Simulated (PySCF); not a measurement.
Species: C₆H₁₃GeNO.
Bonds: O1–C2 (double), C2–N3, N3–Ge4, Ge4–C5, C5–C6, C6–C7, C7–C8, C8–C9, Ge4–C9. Hydrogens: H10 on C2; H11 on N3; H12 on Ge4; H13, H14 on C5; H15, H16 on C6; H17, H18 on C7; H19, H20 on C8; H21, H22 on C9.

All values: PBE0/pcSseg-1 (PySCF, non-relativistic), on one gas-phase PBE0-D3(BJ)/def2-SVP geometry that isn't relaxed in the solvent. The solvent is an IEF-PCM continuum (Bondi radii, 1.10 Å for H, scaled by 1.2). Only the electrostatic response of the medium enters. Spin–orbit coupling is left out although an atom past zinc is present.

Gas phase at PBE0/pcSseg-1: HOMO -7.36 eV, LUMO 0.61 eV, dipole 3.83 D.

Problem. What does the continuum do to the energy, the frontier levels and the dipole at PBE0/pcSseg-1 in chloroform and acetonitrile?

Solution. 
| solvent | ε | E(solvent) − E(gas) (kJ/mol) | polarisation term (kJ/mol) | distortion of the solute (kJ/mol) | HOMO (eV) | LUMO (eV) | dipole (D) |
| --- | --- | --- | --- | --- | --- | --- | --- |
| chloroform | 4.711 | -21.74 | -25.22 | 3.48 | -7.37 | 0.56 | 4.74 |
| acetonitrile | 35.69 | -30.68 | -37.96 | 7.28 | -7.36 | 0.54 | 5.16 |

The first energy column is the sum of the next two and covers electrostatics alone. From chloroform to acetonitrile the lowering changes by a factor 1.41, Onsager's factor (ε − 1)/(2ε + 1) by 1.35 and ε itself by 7.6.

Problem. Which radius a makes the point-dipole formula ΔE = −[(ε − 1)/(2ε + 1)]·μ²/a³ give the value in acetonitrile, with the gas-phase dipole?

Solution. μ = 1.507 au and |ΔE| = 0.01169 Eh give a = 2.40 Å; the farthest nucleus lies 4.02 Å from the centroid of the nuclei, so such a sphere wouldn't even hold the nuclei. The formula assumes a rigid point dipole at the centre of a sphere.

Problem. Which Hirshfeld charges (PBE0/pcSseg-1) respond most in acetonitrile (means over atoms taken as equivalent)?

Solution. 
```tsv
atoms	environment	gas (e)	solvent (e)	change
O1	amide oxygen	-0.284	-0.337	-0.053
H11	amide N–H hydrogen	+0.124	+0.145	+0.021
H10	formyl hydrogen	+0.043	+0.057	+0.014
N3	amide nitrogen	-0.208	-0.196	+0.012
H12	Ge–H hydrogen	-0.066	-0.073	-0.007
H14/H22	methylene hydrogen	+0.036	+0.039	+0.003
Ge4	germanium bonded to 2 C, N and H	+0.420	+0.418	-0.002
H16/H20	methylene hydrogen	+0.031	+0.033	+0.002
H13/H21	methylene hydrogen	+0.037	+0.035	-0.002
H18	methylene hydrogen	+0.033	+0.035	+0.002
C2	amide carbonyl carbon	+0.126	+0.127	+0.001
H17	methylene hydrogen	+0.040	+0.041	+0.001
```

Problem. How do the nuclear quadrupole coupling constants eQVzz/h respond in acetonitrile?

Solution. 
```csv
nucleus,Q (barn),gas (MHz),solvent (MHz),η gas,η solvent
17O at O1,-0.0256,9.34,9.03,0.04,0.07
14N at N3,0.02044,-3.48,-3.11,0.37,0.35
73Ge at Ge4,-0.196,-71.08,-71.03,0.16,0.12
```

On one thread of an Arm Neoverse V2, shared host, this took 70 s wall and 1.4 GiB of memory at its peak. This is the whole shielding run at PBE0/pcSseg-1 in acetonitrile, SCF included.
